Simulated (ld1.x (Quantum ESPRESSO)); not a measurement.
# Building the TM semilocal potential for Po (Z = 84) (LDA (PZ), scalar-relativistic).

The input file (ld1.x (Quantum ESPRESSO) 7.5):

```
&input
   title='Po', zed=84., rel=1, dft='PZ', iswitch=3,
   config='[Xe] 4f14 5d10 6s2 6p3.5 6d-2',
   nld=3, rlderiv=2.20, eminld=-4.0, emaxld=5.0, deld=0.02
 /
 &inputp
   pseudotype=1, tm=.true., lloc=1,
   nlcc=.false.,
   file_pseudopw='Po.pp', file_wfcaegen='ae.wfc', file_wfcncgen='nc.wfc'
 /
3
6S  1  0   2.00   0.00  1.40  1.40  0.0
6D  3  2  -2.00  -0.15  2.00  2.00  0.0
6P  2  1   3.50   0.00  2.00  2.00  0.0
 &test
   configts(1)='6s2 6p3.5'
 /
```

Command:

```bash
ld1.x < Po.in > Po.out
```

Output (shortened: banner, matrices, multipoles, cross overlaps and the repeated all-electron block are left out):

```
Program LD1 v.7.5
     --------------------------- All-electron run ----------------------------

     Po
     scalar relativistic calculation

     atomic number is 84.00
     dft =PZ   lsd =0 sic =0 latt =0  beta=0.20 tr2=1.0E-14
     Exchange-correlation= PZ
                           (   1   1   0   0   0   0   0)
     mesh =1283 r(mesh) =  98.90732 a.u. xmin = -7.00 dx = 0.01250
     1 Ry =  13.60569312 eV, c = 137.03599908

     n l     nl                  e(Ry)          e(Ha)          e(eV)
     1 0     1S 1( 2.00)     -6851.7203     -3425.8602    -93222.4039
     2 0     2S 1( 2.00)     -1236.9510      -618.4755    -16829.5762
     2 1     2P 1( 6.00)     -1055.2836      -527.6418    -14357.8651
     3 0     3S 1( 2.00)      -300.4135      -150.2067     -4087.3335
     3 1     3P 1( 6.00)      -248.7182      -124.3591     -3383.9830
     4 0     4S 1( 2.00)       -70.0423       -35.0211      -952.9739
     4 1     4P 1( 6.00)       -53.1091       -26.5546      -722.5868
     3 2     3D 1(10.00)      -197.5989       -98.7994     -2688.4697
     5 0     5S 1( 2.00)       -12.9550        -6.4775      -176.2624
     5 1     5P 1( 6.00)        -8.1146        -4.0573      -110.4050
     4 2     4D 1(10.00)       -34.0231       -17.0116      -462.9082
     4 3     4F 1(14.00)       -13.0557        -6.5279      -177.6320
     5 2     5D 1(10.00)        -2.7524        -1.3762       -37.4480
     6 0     6S 1( 2.00)        -1.5520        -0.7760       -21.1165
     6 1     6P 1( 3.50)        -0.6906        -0.3453        -9.3956

     final scf error:  2.0E-15 reached in  24 iterations

     Etot =  -44361.743805 Ry,  -22180.871903 Ha, -603572.272613 eV

     Ekin =   50511.421121 Ry,   25255.710560 Ha,  687242.894978 eV
     Encl = -111041.642532 Ry,  -55520.821266 Ha,-1510798.512168 eV
     Eh   =   16950.535104 Ry,    8475.267552 Ha,  230623.778890 eV
     Exc  =    -782.057497 Ry,    -391.028749 Ha,  -10640.434313 eV

     normalization and overlap integrals

     s(1S/1S) =  1.000000  <r> =   0.0155  <r2> =    0.0003  r(max) =   0.0095
     s(2S/2S) =  1.000000  <r> =   0.0654  <r2> =    0.0051  r(max) =   0.0554
     s(2P/2P) =  1.000000  <r> =   0.0597  <r2> =    0.0044  r(max) =   0.0465
     s(3S/3S) =  1.000000  <r> =   0.1688  <r2> =    0.0326  r(max) =   0.1563
     s(3P/3P) =  1.000000  <r> =   0.1712  <r2> =    0.0340  r(max) =   0.1563
     s(4S/4S) =  1.000000  <r> =   0.3703  <r2> =    0.1547  r(max) =   0.3479
     s(4P/4P) =  1.000000  <r> =   0.3957  <r2> =    0.1778  r(max) =   0.3703
     s(3D/3D) =  1.000000  <r> =   0.1552  <r2> =    0.0282  r(max) =   0.1280
     s(5S/5S) =  1.000000  <r> =   0.8084  <r2> =    0.7317  r(max) =   0.7552
     s(5P/5P) =  1.000000  <r> =   0.9203  <r2> =    0.9540  r(max) =   0.8346
     s(4D/4D) =  1.000000  <r> =   0.4145  <r2> =    0.1982  r(max) =   0.3750
     s(4F/4F) =  1.000000  <r> =   0.4290  <r2> =    0.2191  r(max) =   0.3351
     s(5D/5D) =  1.000000  <r> =   1.1748  <r2> =    1.5908  r(max) =   0.9942
     s(6S/6S) =  1.000000  <r> =   2.0309  <r2> =    4.6491  r(max) =   1.7668
     s(6P/6P) =  1.000000  <r> =   2.7050  <r2> =    8.3589  r(max) =   2.2686

     ------------------------ End of All-electron run ------------------------

     --------------------- Generating NC pseudopotential ---------------------

      Generating local pot.: lloc=1, matching radius rcloc =   2.0000

      Wfc   6S  rcut= 1.411  Using Troullier-Martins method

      Wfc   6D  rcut= 2.002  Using Troullier-Martins method

     ------------------- End of pseudopotential generation -------------------

     Computing logarithmic derivative in   2.19889
     Computing logarithmic derivative in   2.19889
     Computing the partial wave expansion
     R is outside the sphere for l=    0 j= 0.00
       no projector for channel:   1
     R is outside the sphere for l=    2 j= 0.00

     ---------------------- Testing the pseudopotential ----------------------

     Po
     scalar relativistic calculation

     atomic number is 84.00   valence charge is  6.00
     dft =PZ   lsd =0 sic =0 latt =0  beta=0.20 tr2=1.0E-14
     mesh =1283 r(mesh) =  98.90732 xmin = -7.00 dx = 0.01250

     n l     nl             e AE (Ry)        e PS (Ry)    De AE-PS (Ry)
     1 0     6S   1( 2.00)       -1.55204       -1.55202       -0.00002
     2 1     6P   1( 3.50)       -0.69056       -0.69056       -0.00000

     eps = 7.2E-15  iter =  9

     Etot =  -44361.743805 Ry,  -22180.871903 Ha, -603572.272613 eV
     Etotps =   -15.705783 Ry,      -7.852891 Ha,    -213.688061 eV

     Ekin =       4.714593 Ry,       2.357297 Ha,      64.145308 eV
     Encl =     -27.180445 Ry,     -13.590222 Ha,    -369.808790 eV
     Ehrt =      11.082791 Ry,       5.541395 Ha,     150.789047 eV
     Ecxc =      -2.958836 Ry,      -1.479418 Ha,     -40.257009 eV
     Epseu=      -1.363886 Ry,      -0.681943 Ha,     -18.556617 eV

     ---------------------- End of pseudopotential test ----------------------
```

Generation and configuration tests took about 1.6 s on one core of a shared server CPU.

Transferability test of the new file with ld1.x, input:

```
&input
   title='Po', zed=84., rel=1, dft='PZ', iswitch=2,
   config='[Xe] 4f14 5d10 6s2 6p3.5 6d-2'
 /
 &test
   file_pseudo='Po.pp', nconf=10,
   configts(1)='6s2 6p3.5',
   configts(2)='6s2 6p4',
   configts(3)='6s2 6p3',
   configts(4)='6s2 6p2',
   configts(5)='6s2 6p4.3',
   configts(6)='6s2 6p0',
   configts(7)='6s1 6p5',
   configts(8)='6s2 6p1',
   configts(9)='6s2 6p3.5', lsdts(9)=1,
   configts(10)='6s2 6p4', lsdts(10)=1
 /
```

```bash
ld1.x < Po.test.in > Po.test.out
```

Pseudopotential blocks of its output, shortened (energy terms left out):

```
     ---------------------- Testing the pseudopotential ----------------------

     n l     nl             e AE (Ry)        e PS (Ry)    De AE-PS (Ry)
     1 0     6S   1( 2.00)       -1.55204       -1.55202       -0.00002
     2 1     6P   1( 3.50)       -0.69056       -0.69056       -0.00000

     eps = 3.9E-15  iter = 14

     Etot =  -44361.743805 Ry,  -22180.871903 Ha, -603572.272613 eV
     Etotps =   -15.705782 Ry,      -7.852891 Ha,    -213.688054 eV

     ---------------------- End of pseudopotential test ----------------------

          ---------------------- Testing the pseudopotential ----------------------

     n l     nl             e AE (Ry)        e PS (Ry)    De AE-PS (Ry)
     1 0     6S   1( 2.00)       -1.26400       -1.26423        0.00023
     2 1     6P   1( 4.00)       -0.42751       -0.42790        0.00038

     eps = 8.4E-15  iter = 14

     Etot =  -44362.022365 Ry,  -22181.011182 Ha, -603576.062613 eV
     Etotps =   -15.984572 Ry,      -7.992286 Ha,    -217.481183 eV
     dEtot_ae =      -0.278560 Ry
     dEtot_ps =      -0.278790 Ry,   Delta E=       0.000230 Ry

     ---------------------- End of pseudopotential test ----------------------

          ---------------------- Testing the pseudopotential ----------------------

     n l     nl             e AE (Ry)        e PS (Ry)    De AE-PS (Ry)
     1 0     6S   1( 2.00)       -1.86024       -1.85967       -0.00057
     2 1     6P   1( 3.00)       -0.97194       -0.97123       -0.00071

     eps = 1.5E-15  iter = 14

     Etot =  -44361.329088 Ry,  -22180.664544 Ha, -603566.630100 eV
     Etotps =   -15.291016 Ry,      -7.645508 Ha,    -208.044874 eV
     dEtot_ae =       0.414717 Ry
     dEtot_ps =       0.414766 Ry,   Delta E=      -0.000049 Ry

     ---------------------- End of pseudopotential test ----------------------

          ---------------------- Testing the pseudopotential ----------------------

     n l     nl             e AE (Ry)        e PS (Ry)    De AE-PS (Ry)
     1 0     6S   1( 2.00)       -2.52492       -2.52188       -0.00304
     2 1     6P   1( 2.00)       -1.57905       -1.57545       -0.00360

     eps = 9.2E-15  iter = 14

     Etot =  -44360.058679 Ry,  -22180.029339 Ha, -603549.345302 eV
     Etotps =   -14.021944 Ry,      -7.010972 Ha,    -190.778265 eV
     dEtot_ae =       1.685126 Ry
     dEtot_ps =       1.683838 Ry,   Delta E=       0.001288 Ry

     ---------------------- End of pseudopotential test ----------------------

          ---------------------- Testing the pseudopotential ----------------------

     n l     nl             e AE (Ry)        e PS (Ry)    De AE-PS (Ry)
     1 0     6S   1( 2.00)       -1.10287       -1.10312        0.00025
     2 1     6P   1( 4.30)       -0.28018       -0.28066        0.00048

     eps = 5.3E-15  iter = 15

     Etot =  -44362.128250 Ry,  -22181.064125 Ha, -603577.503257 eV
     Etotps =   -16.090640 Ry,      -8.045320 Ha,    -218.924304 eV
     dEtot_ae =      -0.384445 Ry
     dEtot_ps =      -0.384857 Ry,   Delta E=       0.000412 Ry

     ---------------------- End of pseudopotential test ----------------------

          ---------------------- Testing the pseudopotential ----------------------

     n l     nl             e AE (Ry)        e PS (Ry)    De AE-PS (Ry)
     1 0     6S   1( 2.00)       -3.99623       -3.97332       -0.02290  !
     2 1     6P   1( 0.00)       -2.92109       -2.89523       -0.02586  !

     eps = 1.2E-15  iter = 16

     Etot =  -44355.583353 Ry,  -22177.791677 Ha, -603488.455392 eV
     Etotps =    -9.567550 Ry,      -4.783775 Ha,    -130.173146 eV
     dEtot_ae =       6.160452 Ry
     dEtot_ps =       6.138233 Ry,   Delta E=       0.022220 Ry

     ---------------------- End of pseudopotential test ----------------------

          ---------------------- Testing the pseudopotential ----------------------

     n l     nl             e AE (Ry)        e PS (Ry)    De AE-PS (Ry)
     1 0     6S   1( 1.00)       -1.33661       -1.33472       -0.00189
     2 1     6P   1( 5.00)       -0.47358       -0.47420        0.00062

     eps = 1.8E-15  iter = 15

     Etot =  -44361.172596 Ry,  -22180.586298 Ha, -603564.500912 eV
     Etotps =   -15.135788 Ry,      -7.567894 Ha,    -205.932893 eV
     dEtot_ae =       0.571209 Ry
     dEtot_ps =       0.569994 Ry,   Delta E=       0.001216 Ry

     ---------------------- End of pseudopotential test ----------------------

          ---------------------- Testing the pseudopotential ----------------------

     n l     nl             e AE (Ry)        e PS (Ry)    De AE-PS (Ry)
     1 0     6S   1( 2.00)       -3.24083       -3.23192       -0.00892  !
     2 1     6P   1( 1.00)       -2.23309       -2.22295       -0.01014  !

     eps = 5.8E-15  iter = 16

     Etot =  -44358.156949 Ry,  -22179.078475 Ha, -603523.470951 eV
     Etotps =   -12.125694 Ry,      -6.062847 Ha,    -164.978472 eV
     dEtot_ae =       3.586856 Ry
     dEtot_ps =       3.580088 Ry,   Delta E=       0.006768 Ry

     ---------------------- End of pseudopotential test ----------------------

          ---------------------- Testing the pseudopotential ----------------------

     n l     nl             e AE (Ry)        e PS (Ry)    De AE-PS (Ry)
     1 0     6S   1( 1.00)       -1.58395       -1.59604        0.01210  !
     2 1     6P   1( 3.00)       -0.72638       -0.73211        0.00573  !
     1 0     6S   2( 1.00)       -1.50134       -1.47696       -0.02438  !
     2 1     6P   2( 0.50)       -0.63520       -0.62141       -0.01379  !

     eps = 7.4E-15  iter = 16

     Etot =  -44361.799602 Ry,  -22180.899801 Ha, -603573.031767 eV
     Etotps =   -15.773495 Ry,      -7.886747 Ha,    -214.609327 eV
     dEtot_ae =      -0.055797 Ry
     dEtot_ps =      -0.067712 Ry,   Delta E=       0.011916 Ry

     ---------------------- End of pseudopotential test ----------------------

          ---------------------- Testing the pseudopotential ----------------------

     n l     nl             e AE (Ry)        e PS (Ry)    De AE-PS (Ry)
     1 0     6S   1( 1.00)       -1.28861       -1.29862        0.01002  !
     2 1     6P   1( 3.00)       -0.45466       -0.45950        0.00484
     1 0     6S   2( 1.00)       -1.22761       -1.21145       -0.01616  !
     2 1     6P   2( 1.00)       -0.38897       -0.38086       -0.00811  !

     eps = 1.2E-16  iter = 15

     Etot =  -44362.054881 Ry,  -22181.027440 Ha, -603576.505012 eV
     Etotps =   -16.023521 Ry,      -8.011760 Ha,    -218.011107 eV
     dEtot_ae =      -0.311076 Ry
     dEtot_ps =      -0.317739 Ry,   Delta E=       0.006663 Ry

     ---------------------- End of pseudopotential test ----------------------
```
